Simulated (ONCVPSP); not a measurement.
Building the ONCV potential for rhodium (PBE, scalar-relativistic).

Input for ONCVPSP 4.0.1:

```
# ATOM AND REFERENCE CONFIGURATION
# atsym  z   nc   nv     iexc    psfile
  Rh 45.00    6    4        4      upf
#
#   n    l    f
    1    0    2.00
    2    0    2.00
    2    1    6.00
    3    0    2.00
    3    1    6.00
    3    2   10.00
    4    0    2.00
    4    1    6.00
    4    2    8.00
    5    0    1.00
#
# PSEUDOPOTENTIAL AND OPTIMIZATION
# lmax
    2
#
#   l,   rc,      ep,       ncon, nbas, qcut
    0    1.40    0.00    4    7    7.20
    1    1.25    0.00    4    8    5.40
    2    1.70    0.00    4    8    7.80
#
# LOCAL POTENTIAL
# lloc, lpopt,  rc(5),   dvloc0
    4    5    1.25    0.00
#
# VANDERBILT-KLEINMAN-BYLANDER PROJECTORs
# l, nproj, debl
    0    3    3.20
    1    2    3.00
    2    1    2.80
#
# MODEL CORE CHARGE
# icmod, fcfact, rcfact
    3    5.50    1.20
#
# LOG DERIVATIVE ANALYSIS
# epsh1, epsh2, depsh
   -5.00    5.00    0.04
#
# OUTPUT GRID
# rlmax, drl
    6.00    0.01
#
# TEST CONFIGURATIONS
# ncnf
    4
# nvcnf
#   n    l    f
    4
    4    0    2.00
    4    1    6.00
    4    2    8.00
    5    0    0.00
#
    4
    4    0    2.00
    4    1    6.00
    4    2    7.00
    5    0    0.00
#
    4
    4    0    2.00
    4    1    6.00
    4    2    6.00
    5    0    0.00
#
    4
    4    0    2.00
    4    1    6.00
    4    2    7.00
    5    0    1.00
#
```

Command:

```bash
oncvpsp.x < Rh.dat > Rh.out
```

The program printed (shortened: citation, most of the input echo, consistency checks and plot data are left out):

```
ONCVPSP  (Optimized Norm-Conservinng Vanderbilt PSeudopotential)
scalar-relativistic version 4.0.1

#   n    l    f        energy (Ha)
    1    0    2.00    -8.4666443E+02
    2    0    2.00    -1.2274522E+02
    2    1    6.00    -1.1000223E+02
    3    0    2.00    -2.1933921E+01
    3    1    6.00    -1.7744592E+01
    3    2   10.00    -1.1047029E+01
    4    0    2.00    -3.0316342E+00
    4    1    6.00    -1.8529359E+00
    4    2    8.00    -2.1830311E-01
    5    0    1.00    -1.5803561E-01

Reference configufation results
  iterations    28
  all-electron total energy (Ha)   -4.78411580D+03

Begin loop to  construct optimized pseudo wave functions
and semi-local pseudopoentials for all angular momenta

   Wellstate for l =  0  n =  7
     eigenvalue =   3.0420
     asymptotic potential =   3.5420
     half-point radius =  3.5438

Calculating optimized projector #   1

 for l=   0

    Fraction of norm inside rc  0.892251
    Optimizing pswf for qcut=   7.21 a_B^-1,  ecut=  25.97 Ha
    Residual kinetic energy error=  3.48D-04 Ha

    Energy error per electron        Cutoff
         Ha          eV             Ha
         0.01000     0.27211       18.66
         0.00100     0.02721       23.58
         0.00010     0.00272       52.05
         0.00001     0.00027       69.04

Calculating optimized projector #   2

 for l=   0

    Fraction of norm inside rc  0.034102
    Optimizing pswf for qcut=   7.21 a_B^-1,  ecut=  25.97 Ha
    Residual kinetic energy error=  1.18D-04 Ha

    Energy error per electron        Cutoff
         Ha          eV             Ha
         0.01000     0.27211       13.63
         0.00100     0.02721       21.05
         0.00010     0.00272       26.74
         0.00001     0.00027       61.81

Calculating optimized projector #   3

 for l=   0

    Fraction of norm inside rc  0.054475
    Optimizing pswf for qcut=   7.21 a_B^-1,  ecut=  25.97 Ha
    Residual kinetic energy error=  7.69D-04 Ha

    Energy error per electron        Cutoff
         Ha          eV             Ha
         0.01000     0.27211       18.82
         0.00100     0.02721       25.37
         0.00010     0.00272       42.47
         0.00001     0.00027       74.43

   Wellstate for l =  1  n =  6
     eigenvalue =   1.1471
     asymptotic potential =   1.6471
     half-point radius =  4.2703

Calculating optimized projector #   1

 for l=   1

    Fraction of norm inside rc  0.709776
    Optimizing pswf for qcut=   5.40 a_B^-1,  ecut=  14.61 Ha
    Residual kinetic energy error=  3.78D-03 Ha

    Energy error per electron        Cutoff
         Ha          eV             Ha
         0.01000     0.27211       11.98
         0.00100     0.02721       70.42
         0.00010     0.00272      128.38
         0.00001     0.00027      167.71

Calculating optimized projector #   2

 for l=   1

    Fraction of norm inside rc  0.041516
    Optimizing pswf for qcut=   5.40 a_B^-1,  ecut=  14.61 Ha
    Residual kinetic energy error=  9.86D-04 Ha

    Energy error per electron        Cutoff
         Ha          eV             Ha
         0.01000     0.27211       10.31
         0.00100     0.02721       14.85
         0.00010     0.00272       47.26
         0.00001     0.00027      112.90

Calculating optimized projector #   1

 for l=   2

    Fraction of norm inside rc  0.649223
    Optimizing pswf for qcut=   7.80 a_B^-1,  ecut=  30.38 Ha
    Residual kinetic energy error=  1.76D-05 Ha

    Energy error per electron        Cutoff
         Ha          eV             Ha
         0.01000     0.27211       18.83
         0.00100     0.02721       23.75
         0.00010     0.00272       27.51
         0.00001     0.00027       37.14

Construct Vanderbilt / Kleinmman-Bylander projectors

B matrix Hermiticity error, ll=   0
   1   2    3.0443E-04
   1   3    7.4376E-04
   2   3   -1.1875E-04

  Orthonormal projector coefficients  2.1223E+01  6.0477E+00  1.4256E+00

B matrix Hermiticity error, ll=   1
   1   2   -3.4543E-04

  Orthonormal projector coefficients  8.4106E+00  2.6372E+00

Model core correction analysis
  based on d2Exc/dn_idn_j

d2excae - all-electron derivatives

   -3.431698D-02   -3.049630D-02   -1.754186D-02   -1.641212D-03
   -3.049649D-02   -2.847055D-02   -1.846671D-02   -2.029139D-03
   -1.754209D-02   -1.846683D-02   -1.817161D-02   -8.584953D-03
   -1.641101D-03   -2.028768D-03   -8.583289D-03   -2.828750D-02

d2excps - pseudofunction derivatives with no core correction

   -4.025833D-02   -3.393185D-02   -1.855121D-02   -2.169524D-03
   -3.393271D-02   -3.097845D-02   -1.951313D-02   -2.337174D-03
   -1.855158D-02   -1.951328D-02   -1.883935D-02   -8.654470D-03
   -2.169423D-03   -2.336825D-03   -8.652808D-03   -2.832527D-02

rms 2nd derivative error    2.101081E-03

rmatch, rhocmatch    0.6620   18.8144

Teter function model core charge with specified parameters

d2excps - pseudofunction derivatives with core correction

   -3.290238D-02   -2.985950D-02   -1.766767D-02   -1.605212D-03
   -2.985966D-02   -2.839698D-02   -1.891674D-02   -2.022923D-03
   -1.766790D-02   -1.891686D-02   -1.873243D-02   -8.577669D-03
   -1.605101D-03   -2.022554D-03   -8.576006D-03   -2.828367D-02

rms 2nd derivative error    4.724661E-04

Pseudoatom total energy -110.570012

Diagnostic tests using Vanderbilt-Kleinman-Bylander pseudopotentials
  1 or more projectors used as specified by nproj input data

   l    rcore       rmatch      e in        delta e   norm test  slope test

   0   1.4066681   1.4493775  -3.0316342   0.0000006   1.0001961   1.0001979
   0   1.4066681   1.4493775  -0.1580356   0.0000058   1.0000648   1.0000546
   0   1.4066681   1.4493775   3.0419644   0.0001383   1.0004100   1.0004100

   1   1.2555384   1.2936592  -1.8529359  -0.0000218   1.0001589   1.0001896
   1   1.2555384   1.2936592   1.1470641   0.0000180   1.0004705   1.0004705

   2   1.7034407   1.7551608  -0.2183031  -0.0000016   0.9999995   1.0000075

 Testing for bound ghosts
   n   l    E NL Schr. Eq   E Basis Diag.   E Cutoff

   1   0       -3.031634       -3.031630    133.27
   2   0       -0.158030       -0.009937    133.27

   2   1       -1.852958       -1.852660    192.01

   3   2       -0.218305       -0.215126     88.95

 Testing for highly-localized positive-energy ghosts
       l    <radius>/rc     E Basis Diag.   E Cutoff

       0        0.592725       21.363343    133.27  WARNING - GHOST(+)

Test configuration 0

   n   l     f        eae           eps        diff
   1   0  2.0000 -846.66443137
   2   0  2.0000 -122.74521940
   2   1  6.0000 -110.00223373
   3   0  2.0000  -21.93392133
   3   1  6.0000  -17.74459248
   3   2 10.0000  -11.04702921
   4   0  2.0000   -3.03163420   -3.03163363    5.78D-07
   4   1  6.0000   -1.85293593   -1.85295770   -2.18D-05
   4   2  8.0000   -0.21830311   -0.21830475   -1.64D-06
   5   0  1.0000   -0.15803561   -0.15802983    5.78D-06

    Total energies and differences
      AE_ref= -4.78411580D+03  AE_tst= -4.78411580D+03  dif=  0.00D+00
      PS_ref= -1.10570012D+02  PS_tst= -1.10570012D+02  dif=  4.26D-14
      PSP excitation error= -4.26D-14

Test configuration 1

   n   l     f        eae           eps        diff
   1   0  2.0000 -846.94630704
   2   0  2.0000 -123.02301999
   2   1  6.0000 -110.28026794
   3   0  2.0000  -22.21299883
   3   1  6.0000  -18.02365717
   3   2 10.0000  -11.32575682
   4   0  2.0000   -3.31425982   -3.31485550   -5.96D-04
   4   1  6.0000   -2.13680404   -2.13710701   -3.03D-04
   4   2  8.0000   -0.49917926   -0.49917565    3.61D-06

    Total energies and differences
      AE_ref= -4.78411580D+03  AE_tst= -4.78384162D+03  dif=  2.74D-01
      PS_ref= -1.10570012D+02  PS_tst= -1.10295778D+02  dif=  2.74D-01
      PSP excitation error= -5.80D-05

Test configuration 2

   n   l     f        eae           eps        diff
   1   0  2.0000 -847.44332071
   2   0  2.0000 -123.52424957
   2   1  6.0000 -110.78120027
   3   0  2.0000  -22.71197335
   3   1  6.0000  -18.52263281
   3   2 10.0000  -11.82520781
   4   0  2.0000   -3.80192048   -3.80209586   -1.75D-04
   4   1  6.0000   -2.61818123   -2.61830110   -1.20D-04
   4   2  7.0000   -0.94601852   -0.94599877    1.97D-05

    Total energies and differences
      AE_ref= -4.78411580D+03  AE_tst= -4.78312461D+03  dif=  9.91D-01
      PS_ref= -1.10570012D+02  PS_tst= -1.09578735D+02  dif=  9.91D-01
      PSP excitation error= -9.39D-05

Test configuration 3

   n   l     f        eae           eps        diff
   1   0  2.0000 -848.02092961
   2   0  2.0000 -124.10800311
   2   1  6.0000 -111.36462100
   3   0  2.0000  -23.28973622
   3   1  6.0000  -19.10038942
   3   2 10.0000  -12.40391671
   4   0  2.0000   -4.35619855   -4.35567076    5.28D-04
   4   1  6.0000   -3.16315830   -3.16282232    3.36D-04
   4   2  6.0000   -1.45200915   -1.45162276    3.86D-04

    Total energies and differences
      AE_ref= -4.78411580D+03  AE_tst= -4.78193008D+03  dif=  2.19D+00
      PS_ref= -1.10570012D+02  PS_tst= -1.08384268D+02  dif=  2.19D+00
      PSP excitation error= -3.15D-05

Test configuration 4

   n   l     f        eae           eps        diff
   1   0  2.0000 -847.10026389
   2   0  2.0000 -123.18599832
   2   1  6.0000 -110.44266596
   3   0  2.0000  -22.37303248
   3   1  6.0000  -18.18371193
   3   2 10.0000  -11.48659654
   4   0  2.0000   -3.46213795   -3.46150752    6.30D-04
   4   1  6.0000   -2.27827490   -2.27800404    2.71D-04
   4   2  7.0000   -0.61343155   -0.61341934    1.22D-05
   5   0  1.0000   -0.44558890   -0.44556038    2.85D-05

    Total energies and differences
      AE_ref= -4.78411580D+03  AE_tst= -4.78370689D+03  dif=  4.09D-01
      PS_ref= -1.10570012D+02  PS_tst= -1.10161105D+02  dif=  4.09D-01
      PSP excitation error= -4.03D-06
```

The run took about 3.9 s on one core of a shared server CPU.
